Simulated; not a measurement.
**Molecular dynamics, step by step**

C2H3BF2, closed shell, revPBE-D4/def2-SVPD. Settings (timestep in fs, temperature in K; T counts 18 degrees of freedom):

```yaml
hamiltonian: {xc: {name: revPBE}, dispersion: d4}
md: {n_steps: 40, timestep: 0.75, temperature: 500, ensemble: nve, seed: 726, initial_velocities: maxwell_boltzmann}
```

Start, the saddle point found with PBE0-D4 in triple zeta (not stationary at another level):

```
8
angstrom
B -0.1427 -0.7833 -0.0823
H -0.8444 -0.5401 0.9388
F -0.9402 -1.1573 -1.1296
F 0.8818 -1.6329 0.2357
C 0.5702 0.7720 -0.4920
C -0.1267 0.9651 0.5052
H 1.2323 0.9578 -1.3109
H -0.6301 1.4187 1.3351
```

```tsv
step	time (fs)	potential energy less the start (meV)	kinetic energy (meV)	T (K)
0	0.00	0.0	387.8	500
2	1.50	113.7	277.3	358
4	3.00	170.3	221.6	286
6	4.50	114.1	275.3	355
8	6.00	82.2	306.8	396
10	7.50	98.8	292.4	377
12	9.00	65.7	324.9	419
14	10.50	2.2	388.1	500
16	12.00	-85.5	478.0	616
18	13.50	-304.3	695.9	897
20	15.00	-603.5	989.8	1276
22	16.50	-732.6	1114.6	1437
24	18.00	-652.3	1049.7	1353
26	19.50	-1085.4	1471.1	1897
28	21.00	-1546.5	1926.8	2484
30	22.50	-1614.3	2002.8	2582
32	24.00	-1672.5	2064.1	2661
34	25.50	-1911.2	2299.4	2965
36	27.00	-2138.1	2517.2	3246
38	28.50	-1886.0	2265.0	2920
40	30.00	-1476.0	1875.3	2418
```

Step 20, positions (Å) and forces (eV/Å):

```csv
atom,x,y,z,Fx,Fy,Fz
B1,-0.068,-0.676,-0.172,2.137,-1.538,-3.211
H2,-0.655,-0.114,1.037,0.129,0.458,0.137
F3,-0.936,-1.190,-1.147,-0.609,0.197,1.168
F4,0.852,-1.641,0.259,-0.724,-0.018,0.806
C5,0.565,0.692,-0.517,-1.240,1.162,0.343
C6,-0.155,0.940,0.596,0.127,-0.635,0.133
H7,0.986,1.223,-1.407,0.012,-0.116,1.097
H8,-0.501,1.606,1.412,0.168,0.490,-0.474
```

Step 24, positions (Å) and forces (eV/Å):

```
atom       x       y       z      Fx      Fy      Fz
  B1  -0.023  -0.662  -0.229   1.920  -3.338  -3.565
  H2  -0.623   0.118   1.022  -2.252  -4.123   2.412
  F3  -0.947  -1.197  -1.146  -0.177   0.357   1.490
  F4   0.851  -1.652   0.273  -1.258   0.669   0.509
  C5   0.539   0.693  -0.513  -1.043   0.400   1.237
  C6  -0.155   0.919   0.611   1.338   5.324  -0.047
  H7   0.977   1.279  -1.270   0.886   1.026  -0.742
  H8  -0.462   1.738   1.371   0.585  -0.314  -1.293
```

Step 26, positions (Å) and forces (eV/Å):

```csv
atom,x,y,z,Fx,Fy,Fz
B1,0.005,-0.663,-0.267,1.385,-4.066,-3.062
H2,-0.661,0.134,1.076,-1.475,-2.826,1.600
F3,-0.953,-1.200,-1.143,0.048,0.371,1.394
F4,0.848,-1.657,0.281,-1.257,0.845,0.232
C5,0.523,0.695,-0.508,-0.290,0.913,0.632
C6,-0.152,0.919,0.620,0.437,4.448,0.755
H7,0.995,1.334,-1.216,0.622,0.715,-0.479
H8,-0.425,1.798,1.312,0.529,-0.400,-1.072
```

Last step (40):

| atom | x (Å) | y (Å) | z (Å) |
| --- | --- | --- | --- |
| B1 | 0.2450 | -0.8608 | -0.6423 |
| H2 | -0.6769 | 0.3759 | 1.2954 |
| F3 | -0.9837 | -1.2149 | -1.0936 |
| F4 | 0.7966 | -1.6658 | 0.3282 |
| C5 | 0.4394 | 0.7592 | -0.4671 |
| C6 | -0.1833 | 1.0027 | 0.7472 |
| H7 | 1.0473 | 1.5714 | -0.8097 |
| H8 | -0.1119 | 2.1291 | 0.8816 |

The run took about 40 s on 4 CPU threads of an Arm Neoverse V2 (shared host).
